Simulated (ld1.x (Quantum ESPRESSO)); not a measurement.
Zn (Z = 30) TM: all-electron and pseudo phase curves

- Element: Zn
- Generator: ld1.x (Quantum ESPRESSO) 7.5
- Type: norm-conserving Troullier–Martins (Kleinman–Bylander form)
- Functional: PW91
- Relativity: fully relativistic
- Frozen core: [Ar]
- Valence charge: 12
- Reference configuration: 3d10 4s2 4p0
- Partial waves: 4s (bound): rc 1.80 bohr; 4p (bound, empty): rc 0.80 bohr; 3d (bound): rc 1.05 bohr
- Local potential: the d channel
- Core correction: a·sin(br)/r model core inside 0.80 bohr

Open shells are filled in proportion to 2j + 1 (rel_dist='average').

The phase is arctan(r·u′/u) with u = r·R(r), unwrapped; energies in Ry, scanned from -3 to 5 Ry. A pole is an energy at which the radial function vanishes at the test radius. The pseudo phase is shifted by a multiple of π to meet the all-electron one at the reference energy, and phase errors are pseudo minus all-electron; the curves can meet again beyond the range given. Levels narrower than the energy grid can be missing from the lists of poles.

```json
{"channel": "s", "radius (bohr)": "1.95", "reference energy (Ry)": "-0.44", "poles, all-electron": "3.86", "poles, pseudo": "2.64", "unbroken range about the reference energy with phases within 0.05 rad": "below 1.8", "phase error 1 Ry above the reference energy (rad)": "-0.020"}
{"channel": "p1/2", "radius (bohr)": "1.95", "reference energy (Ry)": "-0.09", "poles, all-electron": "none", "poles, pseudo": "none", "unbroken range about the reference energy with phases within 0.05 rad": "the whole range", "phase error 1 Ry above the reference energy (rad)": "+0.001"}
{"channel": "p3/2", "radius (bohr)": "1.95", "reference energy (Ry)": "-0.08", "poles, all-electron": "none", "poles, pseudo": "none", "unbroken range about the reference energy with phases within 0.05 rad": "the whole range", "phase error 1 Ry above the reference energy (rad)": "+0.001"}
{"channel": "d3/2", "radius (bohr)": "1.95", "reference energy (Ry)": "-0.77", "poles, all-electron": "-0.51", "poles, pseudo": "-0.48", "unbroken range about the reference energy with phases within 0.05 rad": "not even at the reference energy", "phase error 1 Ry above the reference energy (rad)": "+0.007"}
{"channel": "d5/2", "radius (bohr)": "1.95", "reference energy (Ry)": "-0.74", "poles, all-electron": "-0.47", "poles, pseudo": "-0.48", "unbroken range about the reference energy with phases within 0.05 rad": "-0.8 to 2.6", "phase error 1 Ry above the reference energy (rad)": "-0.000"}
```

Note: ghost states, extra bound levels that the all-electron valence spectrum of the same l lacks: s at -447.5 eV, p1/2 at -84.4 eV, p3/2 at -81.0 eV. A true bound ghost makes a file unfit for plane-wave use. The 4p radius (0.80 bohr) lies inside the outermost node of the all-electron wave (0.92 bohr), which a nodeless pseudo-wave cannot match soundly.

Phases in the d5/2 channel:

```csv
E (Ry),all-electron,pseudo
-3.00,1.284,1.285
-2.52,1.255,1.255
-2.04,1.210,1.210
-1.56,1.118,1.117
-1.08,0.731,0.714
-0.60,-1.431,-1.448
-0.12,-1.738,-1.741
0.36,-1.844,-1.843
0.84,-1.926,-1.923
1.32,-2.018,-2.012
1.80,-2.146,-2.132
2.28,-2.352,-2.322
2.76,-2.719,-2.652
3.24,-3.304,-3.193
3.72,-3.852,-3.755
4.20,-4.175,-4.111
4.68,-4.355,-4.310
```

The run behind this needed 1.8 s on one thread (processor not recorded).
